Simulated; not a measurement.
Q: Species: Fm4+. Configuration: [Rn] 5f10. Calculated with a radial shooting solver on a logarithmic mesh with Libxc functionals: scalar-relativistic Kohn-Sham, PBE, spin-polarised, spherical densities, finite nucleus; open shells are filled with parallel spins first (spin-orbit coupling, left out, can overturn this in heavy ions); Fermi nuclear charge, rms radius 5.89 fm (estimated from 0.836 A^(1/3) + 0.57 fm). Some entries of the table are withheld. Estimate them.

| orbital | occ. | eigenvalue (eV) | <r> (bohr) | <r^2> (bohr^2) |
|---|---|---|---|---|
| 1s down | 1 | -142608.0 | 0.01200 | 0.0002050 |
| 1s up | 1 | -142608.0 | 0.01200 | 0.0002050 |
| 2s up | 1 | -27597.16 | 0.05032 | 0.003027 |
| 2s down | 1 | -27597.14 | 0.05032 | 0.003027 |
| 2p up | 3 | -22195.14 | 0.04811 | 0.002844 |
| 2p down | 3 | -22195.12 | 0.04811 | 0.002844 |
| 3s up | 1 | -7185.149 | 0.1301 | 0.01943 |
| 3s down | 1 | -7184.528 | 0.1301 | 0.01943 |
| 3p up | 3 | -5713.600 | 0.1364 | 0.02161 |
| 3p down | 3 | -5712.936 | 0.1364 | 0.02161 |
| 3d up | 5 | -4596.475 | 0.1247 | 0.01815 |
| 3d down | 5 | -4595.950 | 0.1246 | 0.01814 |
| 4s up | 1 | -1951.378 | 0.2794 | 0.08807 |
| 4s down | 1 | -1950.987 | 0.2794 | 0.08808 |
| 4p up | 3 | -1472.254 | 0.3047 | 0.1054 |
| 4p down | 3 | -1471.935 | 0.3047 | 0.1054 |
| 4d up | 5 | -1046.651 | 0.3149 | 0.1139 |
| 4d down | 5 | -1046.289 | 0.3148 | 0.1139 |
| 4f up | 7 | -616.3794 | 0.3046 | 0.1077 |
| 4f down | 7 | -615.7923 | 0.3046 | 0.1077 |
| 5s up | 1 | -485.9925 | 0.5669 | 0.3591 |
| 5s down | 1 | -484.1545 | 0.5661 | 0.3582 |
| 5p up | 3 | -332.3989 | 0.6427 | 0.4634 |
| 5p down | 3 | -330.0681 | 0.6418 | 0.4621 |
| 5d up | 5 | -186.4683 | 0.7401 | 0.6213 |
| 5d down | 5 | -183.8026 | 0.7393 | 0.6203 |
| 6s up | 1 | -106.1236 | 1.220 | (1) |
| 6s down | 1 | -103.9244 | 1.227 | (2) |
| 6p up | 3 | (3) | 1.499 | 2.511 |
| 6p down | 3 | (4) | 1.513 | 2.559 |
| 5f up | 7 | -52.7074 | 1.018 | 1.233 |
| 5f down | 3 | -50.1402 | 1.029 | 1.266 |

A: 
(1) 6s up <r^2> (bohr^2): 1.658
(2) 6s down <r^2> (bohr^2): 1.677
(3) 6p up eigenvalue (eV): -68.2751
(4) 6p down eigenvalue (eV): -66.7379

Run time: the calculation behind this needed 0.37 s of wall time on one thread of Intel Xeon Platinum 8488C. The host was shared with other jobs.
